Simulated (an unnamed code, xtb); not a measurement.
One start relaxed at several levels (xtb for GFN2-xTB, else the unnamed code in def2-TZVP; the unnamed code runs restricted): H6O3Si3 (intended: SMILES O1[SiH2]O[SiH2]O[SiH2]1), all coordinates scaled by 0.85.

```xyz
12

Si     0.1830     1.2080    -0.6354
O      0.0885     1.0423     0.8165
Si    -0.8056    -0.0987     1.0496
O     -0.7134    -1.1189    -0.0022
Si     0.6714    -1.1033    -0.4779
O      0.9531     0.1168    -1.2418
H      0.7588     2.2896    -0.8798
H     -0.9572     1.2569    -1.1497
H     -1.9837     0.3140     1.1100
H     -0.5170    -0.6204     2.1480
H      0.8527    -2.0922    -1.2197
H      1.4694    -1.1941     0.4824
```
Charge 0, spin multiplicity 1.

Bonds are judged by distance (1.2 times the sum of covalent radii, 1.32 for bridging hydrogen, 1.5 where pieces are held stiffly; atoms across a flat four-ring of two O, N, S or halogen bridges, and doubly bridged s-block atoms, are not joined).

```
level     first stationary point  lowering from it (kcal/mol)  final structure  point group  O–Si bonds (Å)  Si–H bonds (Å)  lowest mode (cm⁻¹)  rough cost (core-s, shared machine)
--------  ----------------------  ---------------------------  ---------------  -----------  --------------  --------------  ------------------  -----------------------------------
GFN2-xTB                 minimum                          0.0       same bonds          D3h           1.626           1.454                  97                                    -
PBE                      minimum                          0.0       same bonds          D3h           1.658           1.490                  64                                  600
PBE0                     minimum                          0.0       same bonds          D3h               ?               ?                  76                                  600
```

Q: Estimate the withheld PBE0 entries.

A: 
- PBE0, O–Si bonds (Å): 1.640
- PBE0, Si–H bonds (Å): 1.480
